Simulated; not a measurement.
Consider the substitution at a C–Ge bond: `CC#[C][GeH2][NH2]` + `[OH][GeH3]` → `CC#C[O][GeH3]` + `[NH2][GeH3]`.

Computed with an electronic-structure code on PBE0-D4/def2-TZVP structures; ΔE is electronic, products minus reactants. CCSD(T)/CBS is the MP2 limit (def2-TZVPP, def2-QZVPP) plus CCSD(T) − MP2 in def2-TZVPP, frozen cores. Functionals use def2-TZVPP. B3LYP here is the variant with VWN-RPA as its local correlation; programs differ in this. For Ge outer-core shells are correlated without core-valence functions, which leaves a few kJ/mol of doubt a bond. Scalar relativity is left out up to krypton. One conformer a species, not always the lowest.

```
             level  ΔE (kJ/mol)  difference from CCSD(T)/CBS
            PBE-D4         94.7                        -24.1
         r2SCAN-D4        103.6                        -15.2
           PBE0-D4         99.4                        -19.4
          B3LYP-D4         99.6                        -19.2
           ωB97X-V        103.4                        -15.4
           ωB97M-V        107.5                        -11.3
            B2PLYP        109.5                         -9.3
               PBE         94.6                        -24.2
            r2SCAN        103.6                        -15.2
              PBE0         99.2                        -19.6
             B3LYP         99.3                        -19.5
     HF/def2-TZVPP        108.7                        -10.1
    MP2/def2-TZVPP        125.1                          6.3
SCS-MP2/def2-TZVPP        122.1                          3.3
   CCSD/def2-TZVPP        118.1                         -0.7
CCSD(T)/def2-TZVPP        118.8                          0.0
     HF/def2-QZVPP        107.8                        -11.0
    MP2/def2-QZVPP        124.8                          6.0
SCS-MP2/def2-QZVPP        122.1                          3.3
      HF/CBS(def2)        107.7                        -11.1
     MP2/CBS(def2)        125.1                          6.3
    CCSD/CBS(def2)        118.1                         -0.7
       CCSD(T)/CBS        118.8                            0
```

Largest T1 diagnostic among the species: 0.012.

In def2-TZVPP, CCSD(T) changes the Hartree–Fock value by +10.1 kJ/mol (the triples alone add +0.7 kJ/mol) and MP2 changes it by +16.4 kJ/mol. From PBE to PBE0 (25 % exact exchange), in def2-TZVPP and without D4, ΔE moves by +4.7 kJ/mol.

CCSD(T)/CBS has its own doubt, a few kJ/mol and more with outer-core shells, so smaller differences from it don't rank the levels.

Wall-clock times of runs on species here (6 to 12 atoms): PBE-D4/def2-TZVPP single point (4 runs), 0.4 to 2.6 s each; r2SCAN-D4/def2-TZVPP single point (4 runs), 0.75 to 5.5 s each; B97M-V/def2-TZVPP single point (2 runs), 1.1 to 4.7 s each; PBE0-D4/def2-TZVP relaxation (4 runs), 2.2 to 26 s each; PBE0-D4/def2-TZVP vibrational analysis (2 runs), 11 to 38 s each; CCSD(T)/def2-TZVPP single point (4 runs), 2.5 s to 4.4 min each. They ran on 2 to 4 threads of Arm Neoverse V1 or Intel Xeon 6975P-C (where recorded). Some hosts were shared with other jobs. The program was a development build.
